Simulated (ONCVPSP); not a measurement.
PW91 ONCV dataset for nobelium (No), scalar-relativistic all-electron reference.

```json
{
  "Element": "nobelium",
  "Generator": "ONCVPSP 4.0.1",
  "Type": "optimised norm-conserving Vanderbilt (ONCV)",
  "Functional": "PW91",
  "Relativity": "scalar-relativistic",
  "Frozen core": "[Xe] 4f14 5d10 5f14",
  "Valence charge": "10",
  "Reference configuration": "6s2 6p6 7s1 (charge +1)",
  "Partial waves": "6s+7s: rc 2.20 bohr, ncon 4, nbas 9, qcut 6.1 1/bohr, 2 projectors; 6p: rc 1.60 bohr, ncon 4, nbas 7, qcut 5.2 1/bohr, 2 projectors, debl 1.5 Ha; d scattering state at 0.15 Ha: rc 2.35 bohr, ncon 4, nbas 8, qcut 4.2 1/bohr, 2 projectors, debl 0.9 Ha",
  "Local potential": "polynomial inside 1.35 bohr (lpopt 5, dvloc0 4 Ha)",
  "Core correction": "Teter function, fcfact 2.75, rcfact 1.55"
}
```

In the d channel the program set the typed energies aside and used 0.050, 0.950 Ha.

All-electron outer shells of the reference configuration (PW91, scalar-relativistic, ld1.x):

| shell | level (eV) | outermost node (bohr) | outermost maximum (bohr) |
| --- | --- | --- | --- |
| 6p | -32.72 | 0.73 | 1.35 |
| 5f | -12.86 | 0.36 | 0.79 |
| 7s | -9.82 | 1.44 | 2.93 |

Results:

* Cutoffs needed: 45 Ha and 57 Ha (the cutoffs (Ha) at which the residual kinetic energy of the hardest occupied pseudo-wave falls to 1 and 0.1 mHa per electron)
* Ghost test: no bound ghost flagged; GHOST(+) flagged for s at 81.2 eV
* Largest excitation error: -85 meV (all-electron minus pseudo) for 6s2 6p6 7s0, out of 4 test configurations
* rms error of d²Exc/dni dnj: 14.52 mHa without and 4.45 mHa with the model core

Generation and tests took about 5.2 s on one core of a shared server CPU.
